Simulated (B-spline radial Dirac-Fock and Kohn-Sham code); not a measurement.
Ds¹⁰¹⁺: scattering cross sections and density moments

System: Ds¹⁰¹⁺ in the configuration 1s2 2s2 2p5 (predicted ground configuration).

The computed values come from a radial atomic solver: Dirac-Fock densities.

```
Sum of ⟨r⟩                          : 0.3039 bohr
Sum of ⟨r²⟩                         : 0.01469 bohr²
Sum of ⟨1/r⟩                        : 627.86 per bohr
Langevin diamagnetic susceptibility : -0.0116 × 10⁻⁶ cm³/mol
Lamb shielding (α²/3)Σ⟨1/r⟩         : 11140 ppm
```

Coherent scattering is the Thomson cross section weighted by f₀², without anomalous dispersion; incoherent scattering is Klein-Nishina weighted by S. The Lamb formula is the non-relativistic shielding expression. Electron correlation is left out. A dash stands where the photon energy is too low for the impulse approximation behind that column.

```
hν (keV)  coherent (b)  incoherent (b)  incoherent per electron (b)
       1         53.88               –                            –
       5         53.78               –                            –
      10         53.47               –                            –
      30         50.31               –                            –
      50         44.92               –                            –
     100         29.56               –                            –
     200         12.96               –                            –
     500         3.329           2.030                        0.226
```
